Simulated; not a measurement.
The numbers below are computed, except where a source is named.
Rf6+, 98 electrons, occupied as [Rn] 5f12.

Code: a radial shooting solver on a logarithmic mesh with Libxc functionals. Model: non-relativistic Kohn-Sham, LB94 model potential, spin-polarised, spherical densities, point nucleus; open shells are filled with parallel spins first (spin-orbit coupling, left out, can overturn this in heavy ions); relativity is left out, which matters for an element this heavy.

Energy parts (hartree):
kinetic: 34382.6361
electron-nucleus: -81249.4474
Hartree: 13064.8311
(The LB94 potential has no energy functional, so no total or exchange-correlation energy is given.)

Orbitals (lengths in bohr, moments of r in powers of bohr; r(90%) holds 90 % of the orbital's charge):
| orbital | occ. | eigenvalue (hartree) | <1/r> | <r> | <r^4> | r(90%) |
|---|---|---|---|---|---|---|
| 1s up | 1 | -4775.128 | 103.5 | 0.01452 | 1.992e-07 | 0.0258 |
| 1s down | 1 | -4775.128 | 103.5 | 0.01452 | 1.992e-07 | 0.0258 |
| 2s up | 1 | -852.3284 | 24.67 | 0.06047 | 0.00003052 | 0.0925 |
| 2s down | 1 | -852.3292 | 24.67 | 0.06047 | 0.00003052 | 0.0925 |
| 2p up | 3 | -828.4956 | 24.74 | 0.05090 | 0.00001876 | 0.0820 |
| 2p down | 3 | -828.4963 | 24.74 | 0.05090 | 0.00001876 | 0.0820 |
| 3s up | 1 | -226.2632 | 9.824 | 0.1491 | 0.0009431 | 0.217 |
| 3s down | 1 | -226.2533 | 9.824 | 0.1491 | 0.0009430 | 0.217 |
| 3p up | 3 | -214.1845 | 9.802 | 0.1409 | 0.0008071 | 0.209 |
| 3p down | 3 | -214.1761 | 9.803 | 0.1409 | 0.0008070 | 0.209 |
| 3d up | 5 | -191.5180 | 9.771 | 0.1215 | 0.0005014 | 0.186 |
| 3d down | 5 | -191.5134 | 9.772 | 0.1215 | 0.0005013 | 0.186 |
| 4s up | 1 | -63.37979 | 4.552 | 0.3115 | 0.01665 | 0.441 |
| 4s down | 1 | -63.37707 | 4.551 | 0.3115 | 0.01665 | 0.441 |
| 4p up | 3 | -57.53110 | 4.487 | 0.3090 | 0.01665 | 0.442 |
| 4p down | 3 | -57.52763 | 4.486 | 0.3090 | 0.01666 | 0.442 |
| 4d up | 5 | -46.54141 | 4.360 | 0.3011 | 0.01618 | 0.441 |
| 4d down | 5 | -46.53580 | 4.359 | 0.3011 | 0.01619 | 0.441 |
| 4f up | 7 | -31.12329 | 4.171 | 0.2806 | 0.01389 | 0.427 |
| 4f down | 7 | -31.11333 | 4.170 | 0.2807 | 0.01390 | 0.427 |
| 5s up | 1 | -16.59921 | 2.200 | 0.6216 | 0.2580 | 0.873 |
| 5s down | 1 | -16.57258 | 2.202 | 0.6212 | 0.2574 | 0.873 |
| 5p up | 3 | -14.15623 | 2.115 | 0.6404 | 0.2977 | 0.907 |
| 5p down | 3 | -14.12800 | 2.117 | 0.6399 | 0.2969 | 0.906 |
| 5d up | 5 | -9.77113 | 1.929 | 0.6880 | 0.4224 | 0.992 |
| 5d down | 5 | -9.73972 | 1.931 | 0.6874 | 0.4211 | 0.991 |
| 5f up | 7 | -4.38100 | 1.546 | 0.8373 | 1.136 | 1.27 |
| 5f down | 5 | -4.34506 | 1.548 | 0.8368 | 1.138 | 1.27 |
| 6s up | 1 | -4.76033 | 0.9864 | 1.318 | 5.184 | 1.85 |
| 6s down | 1 | -4.72655 | 0.9835 | 1.322 | 5.244 | 1.86 |
| 6p up | 3 | -3.98513 | 0.9027 | 1.429 | 7.270 | 2.02 |
| 6p down | 3 | -3.95536 | 0.8989 | 1.434 | 7.380 | 2.03 |

The highest occupied level is 6p down at -107.63 eV. Spin moment in Bohr magnetons: 2. Summed over all electrons, <r^2> = 39.89 bohr^2, which gives a Langevin (diamagnetic) susceptibility term of -31.6 x 10^-6 cm^3/mol. For comparison, the ionisation energy in NIST's Atomic Spectra Database is 102 eV (theoretical). In exact Kohn-Sham theory the highest level is minus the ionisation energy, but local and semilocal functionals leave it too shallow, through self-interaction and a potential that decays too fast; potentials with the right tail come closer. The electron density at the nucleus is 8.155e+05 e/bohr^3. The spin density at the nucleus is -0.109 e/bohr^3 (1s 0.002, 2s 0.013, 3s -0.788, 4s 1.161, 5s -1.662, 6s 1.165). The density falls to 0.001 e/bohr^3 at r = 2.93 bohr.

The calculation behind this took 0.34 s of wall time on one thread (processor not recorded).
